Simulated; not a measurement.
The numbers below are computed, except where a source is named.
Species: the scandium ion Sc+. Configuration: [Ar] 3d1 4s1 (the NIST ground configuration).

Code: a radial shooting solver on a logarithmic mesh with Libxc functionals. Model: scalar-relativistic Kohn-Sham, r2SCAN, spin-unpolarised, spherical densities, finite nucleus; meta-GGA in the generalised Kohn-Sham scheme; Fermi nuclear charge, rms radius 3.5459 fm.

Energy parts (eV):
part                      energy
total                 -20788.928
kinetic                20947.808
electron-nucleus      -49238.694
Hartree                 8560.224
exchange-correlation   -1058.266

Orbitals (lengths in bohr, moments of r in powers of bohr):
orbital  occ.  eigenvalue (eV)   <1/r>
1s          2        -4423.557   20.77
2s          2        -488.4983   4.315
2p          6        -400.0160   4.203
3s          2         -64.1049   1.299
3p          6         -41.7058   1.169
3d          1          -9.6537  0.8000
4s          1          -9.6628  0.3740
4p          0          -6.0702  0.3161

The highest occupied level is 3d at -9.654 eV. Summed over all electrons, <r^2> = 30.44 bohr^2, which gives a Langevin (diamagnetic) susceptibility term of -24.1 x 10^-6 cm^3/mol. The electron density at the nucleus is 7288 e/bohr^3 (large components only). For comparison, the ionisation energy in NIST's Atomic Spectra Database is 12.800 eV (measured). In exact Kohn-Sham theory the highest level is minus the ionisation energy, but local and semilocal functionals leave it too shallow, through self-interaction and a potential that decays too fast; potentials with the right tail come closer.

Beside tabulated values, note that spin-unpolarised runs miss the spin-polarisation part of the exchange energy of open shells.

The run behind this took 0.11 s on one thread (processor not recorded).
